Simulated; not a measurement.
Competing steps

Reactants: C₂H₆BF ([CH3][B]([CH3])[F]) (brackets give SMILES or just the links). Saddle points were found for several chosen steps; others may exist. Gas-phase electronic energies, without zero-point energy, by CCSD(T) at an estimated basis limit (MP2 extrapolated from triple and quadruple zeta, plus CCSD(T) − MP2 in triple zeta); the program, def2-TZVPP and QZVPP, frozen cores, on PBE0-D4/def2-TZVP structures. Extrapolation: Hartree–Fock as exp(−7.88 √X), correlation as X^−2.97. No counterpoise correction.

Rank the steps by the energy of their saddle points, lowest first, and give each saddle's height above the lowest. (To be estimated.)
A. 1,2-elimination, to CH₂BF ([CH2][B][F]) + CH₄ (breaks or loosens B–C, C–H; forms C–H)
B. 1,2-elimination, to C₂H₅B ([CH2][B][CH3]) + HF (breaks or loosens B–F, C–H; forms F–H)

By the calculation: A (0.000 eV), B (0.373 eV). Heights count from the lowest.

The lowest of these saddles lies at 3.348 eV relative to the reactant.

Does the lowest of these saddles lead to the lowest end structure (the products still in contact)? (A judgement: the text doesn't fix the answer.)

Computed: Yes. Relative to the reactant, the ends lie at 2.459 (CH₂BF ([CH2][B][F]) + CH₄); 3.161 (C₂H₅B ([CH2][B][CH3]) + HF) eV.

The T1 diagnostic stays at or below 0.013.

For scale, one of the runs: CCSD(T)/def2-TZVPP, 208 basis functions, launched by `dft run in.yaml --threads 4 --pin off --events-out ev --progress --plain --max-ram 9574MiB`. Hardware: 4 CPU threads of an Arm Neoverse V1, shared host. Wall time 48 s; peak host memory 3 GiB.
